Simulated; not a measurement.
Isolated molecules relaxed with PBE0-D4/def2-TZVP; ΔE leaves out vibrations. CCSD(T)/CBS adds triple-zeta CCSD(T) − MP2 to the extrapolated MP2 energy (def2 sets, frozen cores). This one scheme is used for every species. Functionals use def2-TZVPP. For Ga outer-core shells are correlated without core-valence functions, which leaves a few kJ/mol of doubt a bond. Scalar relativity is left out up to krypton.

Reaction (formal exchange of groups at a Ga–C bond): `C=C=[C](C)[GaH2]` + acetaldehyde → `C[C](=O)[GaH2]` + `C=C=CC`

`C=C=[C](C)[GaH2]`:

```xyz
12

C     1.435   -0.439   -1.785
C     0.682   -0.191   -0.750
C    -0.105    0.055    0.258
C     0.393    0.257    1.665
Ga   -2.002    0.138   -0.226
H     1.842    0.365   -2.389
H     1.680   -1.457   -2.070
H    -0.048   -0.478    2.344
H     1.480    0.170    1.725
H     0.107    1.243    2.042
H    -2.409   -0.088   -1.719
H    -3.056    0.427    0.906
```

`CC=O`:

Cartesian coordinates in Å:
```
C -0.010 -0.641 0.076
C 0.032 0.839 -0.124
O 0.654 1.395 -0.986
H 0.342 -0.882 1.084
H 0.600 -1.152 -0.668
H -1.047 -0.987 0.017
H -0.571 1.429 0.601
```

`C[C](=O)[GaH2]`:

Cartesian coordinates in Å:
```
C -0.988 -1.017 -0.372
C 0.044 0.057 -0.444
O 0.449 0.505 -1.503
Ga 1.102 1.124 0.868
H -1.843 -0.657 0.207
H -1.309 -1.324 -1.370
H -0.578 -1.873 0.174
H 0.573 2.548 1.242
H 2.552 0.637 1.199
```

`C=C=CC`:

```xyz
10

C     1.840   -0.905    0.442
C     0.852   -0.239   -0.079
C    -0.140    0.426   -0.596
C    -1.512    0.515   -0.003
H     2.526   -0.440    1.144
H     2.014   -1.946    0.189
H     0.037    0.957   -1.530
H    -1.776    1.556    0.206
H    -1.579   -0.051    0.926
H    -2.261    0.127   -0.700
```

```json
{"level": "PBE-D4", "ΔE (kJ/mol)": "26.4"}
{"level": "r2SCANh-D4", "ΔE (kJ/mol)": "32.1"}
{"level": "ωB97M-V", "ΔE (kJ/mol)": "32.2"}
{"level": "r2SCANh", "ΔE (kJ/mol)": "31.3"}
{"level": "BHLYP", "ΔE (kJ/mol)": "34.3"}
{"level": "MP2/def2-SVP", "ΔE (kJ/mol)": "42.9"}
{"level": "HF/def2-TZVPP", "ΔE (kJ/mol)": "40.7"}
{"level": "SCS-MP2/def2-QZVPP", "ΔE (kJ/mol)": "40.3"}
```

What does CCSD(T)/CBS give? (An estimate is asked.)

Computed: +34.2 kJ/mol. The listed levels differ from it by -7.8, -2.1, -2.0, -2.9, 0.1, 8.7, 6.5, 6.1 kJ/mol.

Largest T1 diagnostic among the species: 0.017.

From BLYP to BHLYP (50 % exact exchange), in def2-TZVPP and without D4, ΔE moves by +12.9 kJ/mol. The D4 term adds +4.0 kJ/mol with B3LYP and +2.3 kJ/mol with PBE0; it sums over pairs of atoms, weighted by their polarisabilities, and B3LYP, whose exchange is more repulsive, gets the larger term.

CCSD(T)/CBS has its own doubt, a few kJ/mol and more with outer-core shells, so smaller differences from it don't rank the levels.

B3LYP here is the variant with VWN-RPA as its local correlation; programs differ in this.

Wall-clock times of runs on species here (7 to 12 atoms): PBE-D4/def2-TZVPP single point (4 runs), 0.8 to 3.2 s each; r2SCANh-D4/def2-TZVPP single point (4 runs), 1.6 to 7 s each; B97M-V/def2-TZVPP single point (4 runs), 2.5 to 13 s each; wB97M-V/def2-TZVPP single point (4 runs), 2.9 to 15 s each; PBE0-D4/def2-TZVP relaxation (4 runs), 9.5 s to 1.9 min each; PBE0-D4/def2-TZVP vibrational analysis (4 runs), 21 s to 3.7 min each. They ran on 2 to 4 threads of various Arm Neoverse and Intel Xeon processors. The hosts were shared, and the program was a development build.
